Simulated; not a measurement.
Basis-set extrapolation for CH5BClFOSi (`OC(F)B([SiH3])Cl`) (PBE0-D4/def2-TZVP geometry, frozen core). Multiplicity 1, RHF reference.

```csv
,def2-TZVPP,def2-QZVPP
HF,-988.338447,-988.370263
MP2 correlation,-1.060965,-1.150776
CCSD(T) correlation,-1.157013,not run
```

Energies in hartree. Use E(X) = E(∞) + A·exp(−7.88·√X) for Hartree–Fock and E(X) = E(∞) + B·X^(−2.97) for correlation, with X = 3 and 4, and add CCSD(T) minus MP2 of the smaller set to the MP2 limit.

Task: What is the CCSD(T) energy at the basis-set limit?

Result: HF limit: -988.370263 + (-0.031816) × 0.13774 = -988.37465. MP2 limit: -1.150776 + (-0.089811) × 0.74074 = -1.21730. Higher-order term: -1.157013 − (-1.060965) = -0.09605. Total: -989.68800 hartree, 120.8 kcal/mol below CCSD(T)/def2-TZVPP.

Wall-clock times of runs on this molecule (11 atoms): PBE0-D4/def2-TZVPP single point, 4.9 s; CCSD(T)/def2-TZVPP single point, 6.3 min. They ran on 4 threads of Arm Neoverse V1. The hosts were shared, and the program was a development build.
